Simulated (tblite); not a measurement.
Species: C5H13Ge (doublet state).
Numbering: `[CH3:1][CH2:2][C@H:3]([CH3:4])[CH2:5][GeH2:6]` (hydrogens: H7, H8, H9 on C1; H10, H11 on C2; H12 on C3; H13, H14, H15 on C4; H16, H17 on C5; H18, H19 on Ge6)

Computed with GFN2-xTB (tblite), gas phase: L-BFGS steps from a force-field or distance-geometry start until the largest atomic force falls under 0.01 eV/Å.

Step 18: E = -522.7210 eV
```
atom  x, y, z in Å  |  force x, y, z in eV/Å
C1     -1.9937   -1.1677    0.1657    0.044   0.007  -0.017
C2     -0.6453   -0.7282   -0.3932   -0.009   0.026   0.017
C3     -0.0095    0.4192    0.4005    0.001  -0.036   0.004
C4     -0.7909    1.7255    0.2411    0.036  -0.036  -0.026
C5      1.4451    0.6010   -0.0169   -0.021  -0.054   0.026
Ge6     2.6942   -0.8616    0.6675    0.003   0.004  -0.033
H7     -2.7396   -0.3867    0.0426   -0.014  -0.012   0.019
H8     -1.9023   -1.4008    1.2246   -0.032  -0.008  -0.006
H9     -2.3450   -2.0571   -0.3522   -0.008   0.004  -0.004
H10     0.0382   -1.5845   -0.3738   -0.008   0.051   0.022
H11    -0.7635   -0.4236   -1.4373    0.017  -0.005   0.044
H12    -0.0343    0.1497    1.4655    0.013   0.008  -0.013
H13    -1.7958    1.6236    0.6436    0.006   0.004  -0.031
H14    -0.2942    2.5313    0.7786   -0.006  -0.006  -0.007
H15    -0.8610    2.0039   -0.8085    0.005   0.004  -0.008
H16     1.5497    0.5862   -1.1032   -0.013   0.024   0.005
H17     1.8320    1.5534    0.3488    0.016  -0.031   0.017
H18     2.4959   -2.1230   -0.2478   -0.013   0.022  -0.002
H19     4.1101   -0.4511    0.1352   -0.016   0.032  -0.007
```

Step 19: E = -522.7216 eV
```
atom  x, y, z in Å  |  force x, y, z in eV/Å
C1     -1.9934   -1.1677    0.1657    0.018   0.002  -0.012
C2     -0.6456   -0.7278   -0.3925    0.000   0.023   0.025
C3     -0.0107    0.4188    0.4019    0.024  -0.018   0.001
C4     -0.7905    1.7255    0.2398    0.022  -0.025  -0.016
C5      1.4442    0.5987   -0.0144    0.016  -0.044   0.016
Ge6     2.6983   -0.8648    0.6669   -0.041   0.037  -0.033
H7     -2.7398   -0.3869    0.0432   -0.011  -0.012   0.018
H8     -1.9035   -1.4019    1.2247   -0.026  -0.005  -0.012
H9     -2.3447   -2.0564   -0.3531   -0.010  -0.001  -0.005
H10     0.0384   -1.5836   -0.3720   -0.007   0.045   0.017
H11    -0.7625   -0.4227   -1.4366    0.014  -0.008   0.044
H12    -0.0358    0.1514    1.4672    0.006   0.002  -0.013
H13    -1.7959    1.6247    0.6409   -0.005  -0.003  -0.027
H14    -0.2963    2.5322    0.7781    0.006  -0.008  -0.009
H15    -0.8605    2.0042   -0.8096    0.013   0.000  -0.013
H16     1.5491    0.5854   -1.1011   -0.015   0.012   0.012
H17     1.8334    1.5513    0.3493    0.006  -0.041   0.028
H18     2.4960   -2.1229   -0.2500   -0.006   0.013  -0.008
H19     4.1100   -0.4482    0.1325   -0.004   0.029  -0.014
```

**Question.** Estimate the geometry and energy of step 20. (The exact step hangs on the optimiser's Hessian estimate; all steps are aligned on step 19, rigid shifts and turns removed.)

**Answer.** E = -522.7222 eV, largest force 0.089 eV/Å
```
atom  x, y, z in Å  |  force x, y, z in eV/Å
C1     -1.9930   -1.1676    0.1655   -0.018  -0.004  -0.001
C2     -0.6459   -0.7271   -0.3913    0.007   0.011   0.029
C3     -0.0115    0.4183    0.4034    0.036   0.009   0.002
C4     -0.7899    1.7252    0.2383    0.003  -0.004  -0.005
C5      1.4436    0.5957   -0.0118    0.044  -0.022   0.000
Ge6     2.7015   -0.8673    0.6657   -0.066   0.054  -0.027
H7     -2.7402   -0.3874    0.0441   -0.008  -0.008   0.015
H8     -1.9051   -1.4032    1.2245   -0.018  -0.005  -0.013
H9     -2.3445   -2.0558   -0.3541   -0.008  -0.003  -0.008
H10     0.0385   -1.5818   -0.3699    0.002   0.025   0.014
H11    -0.7611   -0.4219   -1.4351    0.009  -0.004   0.031
H12    -0.0373    0.1530    1.4688    0.001  -0.005  -0.003
H13    -1.7961    1.6258    0.6376   -0.008  -0.011  -0.025
H14    -0.2983    2.5330    0.7774    0.017  -0.011  -0.011
H15    -0.8597    2.0043   -0.8109    0.024  -0.007  -0.017
H16     1.5483    0.5848   -1.0988   -0.016   0.001   0.015
H17     1.8349    1.5485    0.3503   -0.002  -0.047   0.038
H18     2.4961   -2.1226   -0.2524    0.000   0.005  -0.014
H19     4.1099   -0.4447    0.1296    0.001   0.025  -0.019
```

The energy changes by -0.0006 eV. The first-order estimate −F·Δx gives -0.0008 eV and the mean of the old and new forces, exact on a quadratic surface, -0.0006 eV. The step makes an angle of 63° with the force vector and moves no atom by more than 0.005 Å.

What follows is the cost of the whole relaxation. On an Arm Neoverse V1 with one thread, no GPU, shared host, this took 0.76 s of wall time.
